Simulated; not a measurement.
A ladder of methods for CH2NOSn (SMILES O=C=[N][SnH2])

The species is CH2NOSn (6 atoms), meant as a doublet with charge 0. As SMILES, `O=C=[N][SnH2]`. The shape was relaxed beforehand at PBE0/def2-SVP.

```xyz
6

O     1.6970   -2.1138    1.2060
C     1.0782   -1.2369    0.7351
N     0.4807   -0.3060    0.2632
Sn   -1.1165    0.5600   -0.6665
H    -0.4221    1.3049   -2.0634
H    -1.6752    1.7278    0.4794
```

Quantity: the dissociation energy of the C2–O1 bond into doublet CH2NSn and triplet O (shapes relaxed at PBE0/def2-SVP, no zero-point term), in eV. The values are calculated.

```tsv
level	kind	program	value (eV)
UHF/def2-SVP (core potential)	Hartree–Fock	unnamed code	3.51
USVWN5/def2-SVP (core potential)	LDA	unnamed code	8.05
UPBE/def2-SVP (core potential)	GGA	unnamed code	6.82
UB3LYP/def2-SVP (core potential)	global hybrid	unnamed code	6.17
UPBE0-D4/def2-SVP (core potential)	global hybrid	unnamed code	6.32
U-wB97M-V/def2-SVP (core potential)	range-separated hybrid	unnamed code	6.11
UB2PLYP/def2-SVP (core potential)	double hybrid	unnamed code	6.03
RPA@PBE/def2-SVP (core potential)	RPA	unnamed code	5.12
```

Spin-orbit coupling, which can split open shells on such heavy atoms by tenths of an eV, is left out. The values span 3.51 to 8.05 eV. Hartree–Fock misses the correlation of the electron pair that is broken and comes out low. Measured bond enthalpies also hold zero-point and thermal terms, a few tenths of an eV less.

Time and hardware: 24 timed runs behind this needed 0.06 to 17 s of wall time each (median 1.9 s), on one thread of Arm Neoverse V1. Launch command of the longest: `dft run molecule.yaml --threads 1 --pin off --max-ram 3480MiB --events-out events.jsonl --progress --plain --runs-dir runs`. The hosts were shared, and the program was a development build.
